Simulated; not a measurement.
Ts, configuration [Rn] 5f14 6d10 7s2 7p5 (a chosen configuration; the ground configuration is not known). Calculated with a radial shooting solver on a logarithmic mesh with Libxc functionals: scalar-relativistic Kohn-Sham, PBE, spin-polarised, spherical densities, point nucleus; open shells are filled with parallel spins first (spin-orbit coupling, left out, can overturn this in heavy ions).

Normalised radial functions P(r) = r R(r), r in bohr:

r	6d up	7s up	7p down
0.0006946	0.0000	0.0711	0.0015
0.001114	0.0001	0.0838	0.0031
0.0018	0.0002	0.0934	0.0062
0.002885	0.0007	0.0934	0.0122
0.004662	0.0022	0.0739	0.0235
0.007475	0.0071	0.0242	0.0420
0.01208	0.0223	-0.0566	0.0676
0.01937	0.0622	-0.1251	0.0855
0.0313	0.1489	-0.0859	0.0584
0.05018	0.2583	0.0976	-0.0415
0.08109	0.2221	0.1555	-0.1134
0.13	-0.1463	-0.1596	0.0387
0.2101	-0.3415	-0.0957	0.1361
0.3368	0.3000	0.3301	-0.1714
0.5443	0.3571	-0.2999	-0.0101
0.8727	-0.7168	-0.1950	0.3227
1.41	-0.9274	0.8011	-0.2284
2.261	-0.3572	0.6637	-0.6730
3.654	-0.0479	0.1527	-0.4623
5.858	-0.0017	0.0092	-0.1376
9.467	0.0000	0.0001	-0.0141

6d up: eigenvalue -31.103 eV, 3 radial nodes at r = 0.112, 0.281, 0.645 bohr, <r> = 1.35 bohr, 90 % of the charge inside 1.97 bohr. 7s up: eigenvalue -25.420 eV, 6 radial nodes at r = 0.00876, 0.0401, 0.106, 0.228, 0.458, 0.953 bohr, <r> = 1.85 bohr, 90 % of the charge inside 2.65 bohr. 7p down: eigenvalue -5.846 eV, 5 radial nodes at r = 0.0425, 0.120, 0.266, 0.549, 1.22 bohr, <r> = 2.87 bohr, 90 % of the charge inside 4.28 bohr.

Timing: the calculation behind this took 0.54 s of wall time on one thread (processor not recorded).
